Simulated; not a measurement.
Values are calculated unless marked as measured or tabulated.
Problem. No XXXI, 72 electrons, occupied as [Xe] 4f14 5d4 (the NIST ground configuration). Level of theory: non-relativistic Kohn-Sham, LB94 model potential, spin-polarised, spherical densities, point nucleus; open shells are filled with parallel spins first (spin-orbit coupling, left out, can overturn this in heavy ions); relativity is left out, which matters for an element this heavy (a radial shooting solver on a logarithmic mesh with Libxc functionals). Some entries of the table are withheld. Estimate them.

orbital  occ.  eigenvalue (eV)  <r^2> (bohr^2)  r(max) (bohr)
1s down     1        -125607.9       0.0002927       0.009840
1s up       1        -125607.8       0.0002927       0.009840
2s up       1        -22990.00        0.004456        0.05306
2s down     1        -22989.12        0.004456        0.05306
2p up       3        -22356.54        0.003261        0.04100
2p down     3        -22356.06        0.003261        0.04100
3s up       1        -6640.510         0.02635         0.1424
3s down     1        -6640.217         0.02634         0.1424
3p up       3        -6322.021         0.02390         0.1331
3p down     3        -6321.550         0.02389         0.1331
3d up       5        -5725.531         0.01789         0.1032
3d down     5        -5724.503         0.01789         0.1032
4s up       1        -2381.077          0.1130         0.3057
4s down     1        -2380.670          0.1131         0.3058
4p up       3        -2227.618          0.1119         0.3013
4p down     3        -2227.129          0.1120         0.3015
4d up       5        -1940.157          0.1074         0.2871
4d down     5        -1939.544          0.1076         0.2873
4f up       7        -1539.510         0.09338         0.2370
4f down     7        -1538.980         0.09350         0.2369
5s up       1        -1117.770             (1)         0.5918
5s down     1        -1115.392             (2)         0.5904
5p up       3        -1049.914             (3)         0.6003
5p down     3        -1047.381             (4)         0.5988
5d up       4        -926.3876          0.4451         0.6164
5d down     0        -923.6670          0.4428         0.6146

Solution. 
(1) 5s up <r^2> (bohr^2): 0.3984
(2) 5s down <r^2> (bohr^2): 0.3965
(3) 5p up <r^2> (bohr^2): 0.4136
(4) 5p down <r^2> (bohr^2): 0.4116

Cost: the calculation behind this took 0.2 s of wall time on one thread (processor not recorded).
